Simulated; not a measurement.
`CO[SiH](Cl)C#N` → `COC#N` + `[SiH]Cl` at 298.15 K and 1 bar (silylene formation by 1,1-elimination).

Program: an electronic-structure code. Geometries: PBE0-D4/def2-TZVP. ΔE: electronic, gas phase. CCSD(T)/CBS adds triple-zeta CCSD(T) − MP2 to the extrapolated MP2 energy (def2 sets, frozen cores). This one scheme is used for every species. One conformer a species, not always the lowest.

| species | CCSD(T)/CBS energy (Eh) | H − E (kJ/mol) | S (J/(mol·K)) |
| --- | --- | --- | --- |
| `CO[SiH](Cl)C#N` | -957.32533 | 186.9 | 375.8 |
| `COC#N` | -207.72673 | 147.6 | 281.7 |
| `[SiH]Cl` | -749.43948 | 30.7 | 251.4 |

H − E and S are ideal-gas, rigid-rotor, harmonic terms from PBE0-D4/def2-TZVP, for one conformer and one mirror image of each species. 1 Eh = 2625.50 kJ/mol, R = 8.31446 J/(mol·K).

By hand: ΔE, ΔH, ΔS and ΔG.

ΔE = (-207.72673) + (-749.43948) − (-957.32533) = 0.15912 Eh = 417.8 kJ/mol. Δ(H − E) = 147.6 + 30.7 − 186.9 = -8.6, so ΔH = 409.2 kJ/mol. ΔS = 281.7 + 251.4 − 375.8 = 157.3 J/(mol·K). ΔG = 409.2 − 298.15 × (157.3)/1000 = 362.3 kJ/mol.

By hand: the equilibrium constant, and the temperature at which ΔG would vanish if ΔH and ΔS stayed fixed.

log₁₀ K = −ΔG/(RT ln 10) = -63.5. ΔG = 0 at ΔH/ΔS = 2601 K, far beyond where these terms or the molecules hold.

The number of gas molecules changes by +1, which sets the sign of ΔS. A doubt of 5 kJ/mol in ΔE shifts log₁₀ K by 0.9 here. Other conformers and mirror images would add mixing entropy, several J/(mol·K) or more a flexible species. These are equilibria of isolated gas molecules and say nothing of rates. Largest T1 diagnostic: 0.014 (customary marks: 0.02 for closed shells, 0.045 for open ones).

Wall-clock times of runs on species here (3 to 10 atoms): PBE0-D4/def2-TZVP relaxation (3 runs), 5.5 to 60 s each; PBE0-D4/def2-TZVP vibrational analysis (3 runs), 11 s to 3 min each. They ran on 2 to 4 threads of Arm Neoverse V1 or Intel Xeon Platinum 8581C (where recorded). Some hosts were shared, and the program was a development build.
